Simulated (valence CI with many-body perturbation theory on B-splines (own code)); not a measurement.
**Hs77+ in three bases**

Calculated by valence CI with perturbative core correlation (CI+MBPT): three valence electrons over a frozen Dirac-Fock core [Ar] 3d10, a basis of 9 s, 9 p, 8 d, 6 f, 3 g, 1 h functions for each j, with the one-electron correlation potential Σ1 (screened to all orders), the two-electron term Σ2, the three-electron term Σ3, Breit, model QED; selected single and double excitations, second order for the rest, scaled by the run's own slope (own B-spline code, finite nucleus).

No measured spectrum was set against this ion. As an estimate, large intervals hold to a few tenths of a per cent, small ones and those within an open d or f shell to about a per cent.

The reference run has the lowest level (4s^2 4p1/2) J=1/2 and an ionisation energy of 6952.49 eV. Its largest variational space holds 9323 state functions.

Levels are named by their leading jj configuration (3d3/2^4 stands for four electrons in 3d with j = 3/2), which in mixed levels can hold well under half, so a name can repeat and another be missing. Letters in brackets count levels of one name in rising energy.

Changed runs:
A. basis 6 s, 6 p, 5 d, 3 f, 1 g
B. basis 5 s, 5 p, 4 d, 2 f

Excitation energies of the reference run in cm⁻¹, and shifts in cm⁻¹:

| Level | Reference | A | B |
| --- | --- | --- | --- |
| (4s 4p1/2^2) J=1/2 | 1606750 | -3.0 | +72 |
| (4s^2 4p3/2) J=3/2 | 6272150 | -85 | -264 |
| (4s 4p1/2 4p3/2) J=3/2 [a] | 7674630 | -253 | -890 |
| (4s 4p1/2 4p3/2) J=5/2 | 7798980 | -82 | -279 |
| (4s 4p1/2 4p3/2) J=3/2 [b] | 7950880 | -27 | +3.5 |
| (4s 4p1/2 4p3/2) J=1/2 | 7975800 | -30 | +31 |
| (4s^2 4d3/2) J=3/2 | 8629280 | +52 | +698 |
| (4p1/2^2 4p3/2) J=3/2 | 9549550 | -111 | -260 |
| (4s^2 4d5/2) J=5/2 | 9768860 | -18 | +418 |
| (4s 4p1/2 4d3/2) J=3/2 [a] | 9910220 | -257 | -623 |
| (4s 4p1/2 4d3/2) J=5/2 | 10031800 | -93 | +22 |
| (4s 4p1/2 4d3/2) J=1/2 | 10211200 | +11 | +680 |
| Ionisation energy (eV) | 6952.49 | -0.042 | -0.13 |

Time and hardware: 3 timed runs behind this took 22 to 38 s of wall time each, on one thread of Arm Neoverse V1. The hosts were shared, so the times are rough.
